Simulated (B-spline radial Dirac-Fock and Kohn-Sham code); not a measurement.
## Scattering functions of Fm²²⁺

System: the Fm²²⁺ ion, configuration [Xe] 4f14 5d10.

Input of the calculation (task.json; shells as n, l, electrons):

```json
{"items": [{
  "Z": 100,
  "q": 22,
  "cfg": [[1, 0, 2], [2, 0, 2], [2, 1, 6], [3, 0, 2], [3, 1, 6], [3, 2, 10], [4, 0, 2], [4, 1, 6], [4, 2, 10], [4, 3, 14], [5, 0, 2], [5, 1, 6], [5, 2, 10]],
  "A": 257,
  "rrms": 5.8852,
  "do": ["scatter"],
  "s": [0.0, 0.05, 0.1, 0.15, 0.2, 0.25, 0.3, 0.35, 0.4, 0.45, 0.5, 0.6, 0.7, 0.8, 0.9, 1.0, 1.1, 1.2, 1.4, 1.6, 1.8, 2.0, 2.5, 3.0, 3.5, 4.0, 5.0, 6.0],
  "pz": [0, 0.1, 0.2, 0.3, 0.4, 0.5, 0.6, 0.8, 1.0, 1.2, 1.4, 1.6, 1.8, 2.0, 2.5, 3.0, 4.0, 5.0, 7.0, 10.0, 15.0, 20.0, 30.0, 40.0, 60.0, 100.0],
  "hv_scatter": [1000, 2000, 5000, 10000, 20000, 50000, 500000, 1000000]
}]}
```

Launch: `python xray_run.py task.json out`

Method: Dirac-Fock densities. Computed with a radial finite-basis atomic code. f₀ is the Fourier transform of the spherical electron density, S the Waller-Hartree incoherent function, and s = sin θ/λ.

| s (Å⁻¹) | f₀ | S |
| --- | --- | --- |
| 0 | 78.000 | 0.000 |
| 0.05 | 77.774 | 0.184 |
| 0.1 | 77.105 | 0.725 |
| 0.15 | 76.015 | 1.584 |
| 0.2 | 74.539 | 2.709 |
| 0.25 | 72.725 | 4.035 |
| 0.3 | 70.628 | 5.498 |
| 0.35 | 68.308 | 7.039 |
| 0.4 | 65.828 | 8.614 |
| 0.45 | 63.248 | 10.189 |
| 0.5 | 60.625 | 11.746 |
| 0.6 | 55.446 | 14.780 |
| 0.7 | 50.601 | 17.714 |
| 0.8 | 46.263 | 20.564 |
| 0.9 | 42.483 | 23.320 |
| 1 | 39.226 | 25.944 |
| 1.1 | 36.411 | 28.400 |
| 1.2 | 33.940 | 30.663 |
| 1.4 | 29.710 | 34.609 |
| 1.6 | 26.100 | 37.919 |
| 1.8 | 22.978 | 40.806 |
| 2 | 20.348 | 43.425 |
| 2.5 | 15.879 | 49.214 |
| 3 | 13.479 | 54.084 |
| 3.5 | 11.817 | 57.976 |
| 4 | 10.284 | 60.951 |
| 5 | 7.589 | 65.079 |
| 6 | 5.885 | 67.901 |

f₀ starts at the number of electrons, 78, and has fallen to half at s ≈ 1.01 Å⁻¹. The sum of ⟨r²⟩ over the electrons is 12.28 bohr².
